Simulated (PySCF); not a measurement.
**A series of derivatives of [Cl+]1[GaH2-][Cl+][GaH2-]1**

Parent skeleton `[Cl+:1]1[GaH2-:2][Cl+:3][GaH2-:4]1`; one hydrogen on atom 2 is replaced by X. Hydrogens on one atom are averaged.

All values are calculated (PySCF): geometry: PBE0-D3(BJ)/def2-SVP, shielding tensors at PBE0/pcSseg-1 (GIAO). Non-relativistic, no solvent model, single conformer, fast rotation and ring inversion assumed for equivalent nuclei.

Scale: ³⁵Cl (σ = 943.27 ppm) against HCl; GaH4- for ⁷¹Ga (σ = 1710.18 ppm); ¹H (σ = 31.27 ppm) against TMS (reference shieldings calculated alike).

Parent (X = H): Cl1/Cl3 -7.7, Ga2 250.1, Ga4 250.1, H(Ga2) 5.34, H(Ga4) 5.34 ppm. Effects are Δδ = δ(X) − δ(H), positive for deshielding.

Task: Give Δδ (ppm) for X = OiPr, OCF3, 4-pyridyl.

Result: 
```tsv
X	SMILES	Cl1/Cl3	Ga2	Ga4	H(Ga2)	H(Ga4)
OiPr	CC(C)[O][GaH-]1[Cl+][GaH2-][Cl+]1	+73.6	-101.9	-11.7	-0.42	-0.04
OCF3	FC(F)(F)[O][GaH-]1[Cl+][GaH2-][Cl+]1	+59.3	-81.6	-4.7	-0.06	+0.05
4-pyridyl	c1c[c]([GaH-]2[Cl+][GaH2-][Cl+]2)ccn1	+27.9	-9.4	-5.0	+0.07	+0.18
```

Task: Which position responds most, and to which substituents?

Result: Ga2: from -101.9 ppm with OiPr to -9.4 ppm with 4-pyridyl.

Timing: 4 timed runs behind this (PBE0/pcSseg-1 NMR shielding; inputs of 8 to 18 atoms) took 20 to 74 s of wall time each, on one thread of Arm Neoverse V1 or Arm Neoverse V2. The hosts were shared with other jobs, which can slow a run.
